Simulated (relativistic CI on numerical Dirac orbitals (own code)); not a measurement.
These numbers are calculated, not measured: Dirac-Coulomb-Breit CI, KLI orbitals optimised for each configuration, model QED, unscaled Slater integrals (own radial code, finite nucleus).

The strongest absorption lines from the ground level of an ion, among the configurations computed and to levels below about 1400 eV (vacuum wavelength in nm, gf): 1.4966 (2), 1.5006 (2.5), 1.5038 (3.7), 1.5561 (0.075), 1.6962 (0.74), 3.1390 (2.8), 3.1861 (1.4), 3.3911 (0.2).

(1) Which ion is it?
A. No67+
B. No65+
C. Th55+
D. No69+

Answers

(1) A. No67+ has 35 electrons and the ground level 4s²4p⁵ ²P°3/2; the strongest line goes to 4s²4p⁴4d ²D5/2. The pattern of lines fixes the number of electrons, and along that sequence the line energies rise steadily with the charge (about as its square where n changes within one kind of shell, about linearly where n is kept but much faster in heavy ions where fine structure, which grows about as Z⁴, sets the gap, and irregularly where shells cross), which fixes Z. Configurations outside the model, such as inner-shell arrays, can give stronger lines. At this charge energies of transitions that change n are usually good to better than 1 %, and those within a shell (Δn = 0) to a few per cent.

LS names give the leading component of a level, which can be under half, so a name can repeat, a term be missing and a line seem to break the LS rules.

Run time: the calculation behind this took 1.7 s of wall time on one thread of Arm Neoverse V1. The host was shared, so the time is rough.
